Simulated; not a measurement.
Results of a calculation; reference values are marked as such.
All-electron atom: Bh+ in [Rn] 5f13 6d5 7s1 7p1 (not the ground configuration). Level of theory: scalar-relativistic Kohn-Sham, PBE, spin-unpolarised, spherical densities, point nucleus (a radial shooting solver on a logarithmic mesh with Libxc functionals).

Local quantities along the radius. ELF = 1/(1 + alpha^2) is the electron localisation function; alpha = (tau - tau_W)/tau_unif compares the Pauli kinetic energy density with that of the uniform gas. tau is taken from the large components.

```
   r/bohr * ELF (the largest magnitude, 1, reaches the edge; | marks zero)
0.0006463 |                                                      *
0.0007584 |                                                      *
0.0008972 |                                                      *
 0.001053 |                                                      *
 0.001236 |                                                      *
  0.00145 |                                                      *
 0.001701 |                                                      *
 0.001997 |                                                      *
 0.002343 |                                                      *
 0.002772 |                                                      *
 0.003253 |                                                      *
 0.003817 |                                                      *
 0.004479 |                                                     *
 0.005257 |                                                    *
 0.006169 |                                                   *
 0.007239 |                                                *
 0.008563 |                                         *
  0.01005 |                               *
  0.01179 |                       *
  0.01384 |                  *
  0.01624 |                  *
  0.01906 |                       *
  0.02236 |                               *
  0.02646 |                                     *
  0.03105 |                                        *
  0.03643 |                                       *
  0.04275 |                                 *
  0.05017 |                       *
  0.05888 |                  *
   0.0691 |                     *
  0.08174 |                               *
  0.09592 |                                     *
   0.1126 |                                    *
   0.1321 |                          *
    0.155 |                  *
   0.1819 |                     *
   0.2135 |                                 *
   0.2525 |                                      *
   0.2963 |                                 *
   0.3477 |                     *
   0.4081 |               *
   0.4789 |                         *
    0.562 |                                  *
   0.6595 |                                 *
   0.7801 |                           *
   0.9155 |                        *
    1.074 |                         *
    1.261 |                           *
     1.48 |                          *
    1.736 |                     *
    2.038 |                *
     2.41 |              *
    2.828 |             *
    3.319 |           *
    3.895 |        *
    4.571 |     *
    5.364 |   *
    6.295 | *
    7.446 |*
    8.738 *
    10.25 *
```

On this mesh the ELF has minima near r = 0.014, 0.059, 0.16, 0.41, 0.92 bohr, which separate the shells, and maxima near 0.031 (0.75), 0.096 (0.69), 0.25 (0.71), 0.56 (0.64), 1.3 (0.51).

The run behind this took 0.28 s on one thread (processor not recorded).
